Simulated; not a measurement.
The mean radii <r> (bohr) of the occupied orbitals of an atom or ion are listed with their occupations. All-electron calculation, scalar-relativistic Kohn-Sham, LDA (Slater exchange, Perdew-Wang correlation), spin-polarised, spherical densities, point nucleus. Program: a radial shooting solver on a logarithmic mesh with Libxc functionals.

orbital  occ.      <r>
1s down     1  0.01119
1s up       1  0.01119
2s up       1  0.04699
2s down     1  0.04699
2p up       3  0.04578
2p down     3  0.04578
3s up       1   0.1219
3s down     1   0.1219
3p up       3   0.1295
3p down     3   0.1295
3d up       5   0.1187
3d down     5   0.1187
4s up       1   0.2610
4s down     1   0.2610
4p up       3   0.2877
4p down     3   0.2877
4d up       5   0.2970
4d down     5   0.2969
4f up       7   0.2849
4f down     7   0.2848
5s up       1   0.5224
5s down     1   0.5217
5p up       3   0.5955
5p down     3   0.5948
5d up       5   0.6753
5d down     5   0.6751
6s up       1    1.060
6s down     1    1.066
5f up       7   0.8292
6p up       3    1.258
5f down     2   0.8336
6p down     3    1.267

Name the element and its charge. Open shells, if any, are filled with parallel spins first.

Answer. Z = 104, rutherfordium, charge +9: Rf9+ in [Rn] 5f9. The 1s radius gives Z: for a bare nucleus <r> = (2 gamma + 1)/(2Z) with gamma = sqrt(1 - (Z/c)^2), 0.01107 bohr for Z = 104, and screening makes it slightly larger (0.01119 here). The occupations add up to 95, and the charge is Z minus that.

Cost: the calculation behind this took 0.46 s of wall time on one thread of Arm Neoverse N1. The host was shared, so the time is rough.
